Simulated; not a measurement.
Rh+, configuration [Kr] 4d8. All-electron calculation, Dirac Kohn-Sham, B86b exchange with PBE correlation, spin-unpolarised, spherical densities, point nucleus; open shells are shared between the two j in proportion to 2j + 1. Program: a radial shooting solver on a logarithmic mesh with Libxc functionals.

X-ray form factor f0, the Fourier transform of the density (f0(0) = 44):

sin(theta)/lambda (1/angstrom)  f0 (electrons)
0.05                                    43.337
0.1                                     41.526
0.15                                    38.985
0.2                                     36.150
0.25                                    33.338
0.3                                     30.732
0.4                                     26.396
0.5                                     23.185
0.6                                     20.804
0.8                                     17.318
1                                       14.437
1.25                                    11.299
1.5                                      8.901
2                                        6.279

The run behind this took 0.13 s of wall time on one thread (processor not recorded).
